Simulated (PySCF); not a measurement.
Isomers of C5H8O2, mass 100.052 u with the commonest isotopes. Level of theory: PBE0/pcSseg-1 in PySCF (dipole) on a GFN2-xTB geometry, gas phase. One conformer each, none proved a minimum here; rigid rotors.

Task: Order these by out-of-plane moment Σ m c² = (Ia + Ib − Ic)/2, largest first.
A. `[CH3:1][CH2:2][C@H:3]1[O:4][CH2:5][C:6]1=[O:7]` with C1–C2–C3–O4 -176°
B. `[CH3:1][O:2][C:3](=[O:4])[CH:5]1[CH2:6][CH2:7]1` with C1–O2–C3–O4 0°, O2–C3–C5–C6 -146°
C. `[CH3:1][O:2][C@@H:3]1[CH2:4][CH:5]=[CH:6][O:7]1` with C1–O2–C3–C4 -178°
D. `[CH2:1]=[CH:2][C:3](=[O:4])[O:5][CH2:6][CH3:7]` with C1–C2–C3–O4 0°, C2–C3–O5–C6 180°, C3–O5–C6–C7 180°
E. `[O:1]=[C:2]1[CH2:3][CH2:4][O:5][CH2:6][CH2:7]1` with O1–C2–C3–C4 -125°, C2–C3–C4–O5 -56°, C3–C4–O5–C6 61°, C4–O5–C6–C7 -61°
F. `[CH3:1][CH2:2]/[CH:3]=[CH:4]\[C:5](=[O:6])[OH:7]` with C1–C2–C3–C4 115°, C3–C4–C5–O6 178°, C4–C5–O7–H -179°

Result: B (21.20 u·Å²), E (16.91 u·Å²), C (16.02 u·Å²), F (15.27 u·Å²), A (13.12 u·Å²), D (3.15 u·Å²).

Task: Order these by rotational constant A, largest first.
A. `[O:1]=[C:2]1[CH2:3][CH2:4][O:5][CH2:6][CH2:7]1` with O1–C2–C3–C4 -125°, C2–C3–C4–O5 -56°, C3–C4–O5–C6 61°, C4–O5–C6–C7 -61°
B. `[CH3:1][CH2:2][C@H:3]1[O:4][CH2:5][C:6]1=[O:7]` with C1–C2–C3–O4 -176°
C. `[CH2:1]=[CH:2][C:3](=[O:4])[O:5][CH2:6][CH3:7]` with C1–C2–C3–O4 0°, C2–C3–O5–C6 180°, C3–O5–C6–C7 180°
D. `[CH3:1][O:2][C:3](=[O:4])[CH:5]1[CH2:6][CH2:7]1` with C1–O2–C3–O4 0°, O2–C3–C5–C6 -146°
E. `[CH3:1][O:2][C@@H:3]1[CH2:4][CH:5]=[CH:6][O:7]1` with C1–O2–C3–C4 -178°

Result: C (8213 MHz), D (7280 MHz), E (6102 MHz), A (4562 MHz), B (4131 MHz).

Task: Order these by rotational constant B, largest first.
A. `[CH3:1][CH2:2]/[CH:3]=[CH:4]\[C:5](=[O:6])[OH:7]` with C1–C2–C3–C4 115°, C3–C4–C5–O6 178°, C4–C5–O7–H -179°
B. `[CH2:1]=[CH:2][C:3](=[O:4])[O:5][CH2:6][CH3:7]` with C1–C2–C3–O4 0°, C2–C3–O5–C6 180°, C3–O5–C6–C7 180°
C. `[CH3:1][O:2][C@@H:3]1[CH2:4][CH:5]=[CH:6][O:7]1` with C1–O2–C3–C4 -178°
D. `[CH3:1][CH2:2][C@H:3]1[O:4][CH2:5][C:6]1=[O:7]` with C1–C2–C3–O4 -176°
E. `[CH3:1][O:2][C:3](=[O:4])[CH:5]1[CH2:6][CH2:7]1` with C1–O2–C3–O4 0°, O2–C3–C5–C6 -146°
F. `[O:1]=[C:2]1[CH2:3][CH2:4][O:5][CH2:6][CH2:7]1` with O1–C2–C3–C4 -125°, C2–C3–C4–O5 -56°, C3–C4–O5–C6 61°, C4–O5–C6–C7 -61°

Result: F (2581 MHz), D (2352 MHz), C (2134 MHz), E (1631 MHz), A (1486 MHz), B (1365 MHz).

```csv
SMILES,point group,Ia (u·Å²),Ib (u·Å²),Ic (u·Å²),κ,μa (D),μb (D),μc (D)
CO[C@@H]1CC=CO1,C1,82.82,236.87,287.65,-0.83,0.02,0.17,0.58
COC(=O)C1CC1,Cs,69.42,309.92,336.95,-0.95,0.13,1.64,0.00
CC/C=C\C(=O)O,C1,84.28,340.19,393.93,-0.91,2.61,0.76,0.42
CC[C@H]1OCC1=O,C1,122.35,214.90,311.01,-0.42,0.29,0.85,0.07
C=CC(=O)OCC,Cs,61.54,370.26,425.49,-0.95,0.63,1.60,0.00
O=C1CCOCC1,Cs,110.78,195.78,272.74,-0.46,1.69,0.00,0.57
```

Time and hardware: 6 timed runs behind this (PBE0/pcSseg-1 NMR shielding; inputs of 15 atoms) took 14 to 30 s of wall time each (median 21 s), on one thread (processor not recorded).
